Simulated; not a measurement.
All-electron atom: the vanadium ion V2+ in [Ar] 3d3.

Calculated with a radial shooting solver on a logarithmic mesh with Libxc functionals: scalar-relativistic Kohn-Sham, PBE, spin-polarised, spherical densities, finite nucleus; open shells are filled with parallel spins first; Fermi nuclear charge, rms radius 3.6002 fm.

Energy parts (hartree):
| part | energy |
|---|---|
| total | -948.26887 |
| kinetic | 957.08630 |
| electron-nucleus | -2244.50280 |
| Hartree | 384.01012 |
| exchange-correlation | -44.86248 |

Orbitals (lengths in bohr, moments of r in powers of bohr; <r^-3> diverges for s and p1/2):
orbital  occ.  eigenvalue (hartree)  <r^-3>       <r^4>      <r>     <r^2>
1s up       1             -197.7506       -  0.00009069  0.06644  0.005936
1s down     1             -197.7514       -  0.00009069  0.06644  0.005936
2s up       1             -22.75333       -     0.02222   0.3084    0.1124
2s down     1             -22.71600       -     0.02209   0.3080    0.1121
2p up       3             -19.09452   310.3     0.01766   0.2742   0.09270
2p down     3             -19.06594   311.1     0.01751   0.2738   0.09238
3s up       1              -3.22912       -       1.742   0.9487     1.038
3s down     1              -3.11896       -       1.756   0.9496     1.040
3p up       3              -2.26637   36.64       2.553    1.015     1.211
3p down     3              -2.15742   36.41       2.604    1.017     1.219
3d up       3              -0.82109   2.773       11.09    1.306     2.177
3d down     0              -0.71915   2.693       12.75    1.341     2.312

The highest occupied level is 3d up at -22.343 eV. For comparison, the ionisation energy in NIST's Atomic Spectra Database is 29.311 eV (measured). In exact Kohn-Sham theory the highest level is minus the ionisation energy, but local and semilocal functionals leave it too shallow, through self-interaction and a potential that decays too fast; potentials with the right tail come closer. The density falls to 0.001 e/bohr^3 at r = 3.13 bohr. The electron density at the nucleus is 9942 e/bohr^3 (large components only).

The calculation behind this took 0.13 s of wall time on one thread (processor not recorded).
